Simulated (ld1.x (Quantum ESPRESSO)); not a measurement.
**Scattering properties, TM potential for Fr (Z = 87)**

* Element: francium
* Generator: ld1.x (Quantum ESPRESSO) 7.5
* Type: norm-conserving Troullier–Martins (Kleinman–Bylander form)
* Functional: LDA (PZ)
* Relativity: scalar-relativistic
* Frozen core: [Rn]
* Valence charge: 1
* Reference configuration: 6d0 7s1 7p0
* Partial waves: 7s (bound): rc 4.20 bohr; 7p (bound, empty): rc 3.90 bohr; 6d (bound, empty): rc 4.20 bohr
* Local potential: all-electron potential smoothed inside 3.30 bohr (lloc = -2)
* Core correction: none

The phase is arctan(r·u′/u) with u = r·R(r), unwrapped; energies in Ry, scanned from -2 to 5 Ry. A pole is an energy at which the radial function vanishes at the test radius. The pseudo phase is shifted by a multiple of π to meet the all-electron one at the reference energy, and phase errors are pseudo minus all-electron; the curves can meet again beyond the range given. Levels narrower than the energy grid can be missing from the lists of poles.

| channel | radius (bohr) | reference energy (Ry) | poles, all-electron | poles, pseudo | unbroken range about the reference energy with phases within 0.05 rad | phase error 1 Ry above the reference energy (rad) |
| --- | --- | --- | --- | --- | --- | --- |
| s | 4.55 | -0.17 | 0.65, 3.84 | 0.04, 0.73, 3.14 | below 0.0 | -3.121 |
| p | 4.55 | -0.05 | -0.86, 1.43, 4.88 | 0.20, 2.77 | -0.5 to 0.0 | -2.652 |
| d | 4.55 | -0.02 | 0.42, 2.78 | 0.42, 2.70 | below 1.2 | -0.007 |

Note: ghost state, extra bound levels that the all-electron valence spectrum of the same l lacks: p at -179.0 eV. A true bound ghost makes a file unfit for plane-wave use.

Phases in the d channel:

| E (Ry) | all-electron | pseudo |
| --- | --- | --- |
| -2.00 | 1.413 | 1.413 |
| -1.76 | 1.402 | 1.402 |
| -1.52 | 1.388 | 1.388 |
| -1.28 | 1.370 | 1.370 |
| -1.04 | 1.346 | 1.346 |
| -0.80 | 1.310 | 1.310 |
| -0.56 | 1.248 | 1.248 |
| -0.32 | 1.107 | 1.107 |
| -0.08 | 0.447 | 0.447 |
| 0.16 | -1.240 | -1.241 |
| 0.40 | -1.556 | -1.557 |
| 0.64 | -1.684 | -1.686 |
| 0.88 | -1.803 | -1.807 |
| 1.12 | -2.012 | -2.029 |
| 1.36 | -2.777 | -2.888 |
| 1.60 | -4.110 | -4.166 |
| 1.84 | -4.452 | -4.473 |
| 2.08 | -4.573 | -4.586 |
| 2.32 | -4.638 | -4.648 |
| 2.56 | -4.681 | -4.691 |
| 2.80 | -4.715 | -4.726 |
| 3.04 | -4.746 | -4.759 |
| 3.28 | -4.777 | -4.795 |
| 3.52 | -4.813 | -4.842 |
| 3.76 | -4.864 | -4.918 |
| 4.00 | -4.951 | -5.095 |
| 4.24 | -5.168 | -5.920 |
| 4.48 | -6.193 | -7.338 |
| 4.72 | -7.373 | -7.618 |
| 4.96 | -7.617 | -7.714 |

Cost: the calculation behind this took 2.5 s of wall time on one thread (processor not recorded).
